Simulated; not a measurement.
The numbers below are computed, except where a source is named.
Species: Po IV. Configuration: [Xe] 4f14 5d10 6s1 6p2 (not the ground configuration). Code: a radial shooting solver on a logarithmic mesh with Libxc functionals. Model: Dirac Kohn-Sham, BLYP, spin-unpolarised, spherical densities, finite nucleus; open shells are shared between the two j in proportion to 2j + 1; Fermi nuclear charge, rms radius 5.5628 fm.

Normalised radial functions P(r) = r R(r) (large component), r in bohr:

```
   r/bohr * 6s1/2, o 6p3/2 (the largest magnitude, 0.821, reaches the edge; | marks zero, & curves that meet)
0.0005971                             o*
0.0008092                             o*
 0.001088                             o*
 0.001474                             o *
 0.001982                             o *
 0.002687                             o  *
 0.003612                             o  *
 0.004895                             o  *
 0.006581                             |o *
  0.00892                             |o *
  0.01199                             | &
  0.01625                             |*o
  0.02185                            *|  o
  0.02961                         *   |   o
  0.03982                        *    |   o
  0.05396                         *   |  o
  0.07255                             &
  0.09832                         o   |    *
   0.1322                       o     |      *
   0.1792                           o |*
   0.2409                     *       |    o
   0.3264                    *        |       o
   0.4424                             | o*
   0.5948                    o        |             *
   0.8061                 o           |         *
    1.084                    *      o |
    1.469   *                         |              o
    1.975  *                          |                       o
    2.676             *               |                     o
    3.598                       *     |           o
    4.877                            *|   o
    6.557                             *o
```

6s1/2: eigenvalue -44.531 eV, 5 radial nodes at r = 0.0180, 0.0728, 0.187, 0.419, 0.954 bohr, <r> = 1.92 bohr, 90 % of the charge inside 2.74 bohr. 6p3/2: eigenvalue -29.811 eV, 4 radial nodes at r = 0.0697, 0.197, 0.465, 1.13 bohr, <r> = 2.41 bohr, 90 % of the charge inside 3.46 bohr.

The run behind this took 0.23 s of wall time on one thread (processor not recorded).
